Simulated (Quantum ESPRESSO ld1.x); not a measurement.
Values are calculated unless marked as measured or tabulated.
Pa29+, 62 electrons, occupied as [Kr] 4d10 4f14 5s2. Level of theory: scalar-relativistic Kohn-Sham, LDA (Slater exchange, VWN5 correlation), spin-polarised, spherical densities, point nucleus (ld1.x of Quantum ESPRESSO 7.5).

Unscreened Slater integrals over Kohn-Sham orbitals (hartree). They are taken over the spin-up orbitals. Empty in this configuration: 5p, 6s.

F0(6s,6s): 0.86515
F0(6s,5p): 1.0010
G1(6s,5p): 0.10880
F0(6s,5s): 1.0196
G0(6s,5s): 0.073964
F0(6s,4f): 1.1268
G3(6s,4f): 0.061784
F0(5p,5p): 1.3250
F2(5p,5p): 0.71331
F0(5p,5s): 1.3739
G1(5p,5s): 0.91860
F0(5p,4f): 1.6119
F2(5p,4f): 0.54164
G2(5p,4f): 0.16830
G4(5p,4f): 0.15798
F0(5s,5s): 1.4321
F0(5s,4f): 1.7131
G3(5s,4f): 0.20353
F0(4f,4f): 2.6031
F2(4f,4f): 1.3538
F4(4f,4f): 0.87692
F6(4f,4f): 0.63941

Run time: the run behind this took 0.84 s of wall time on one thread (processor not recorded).
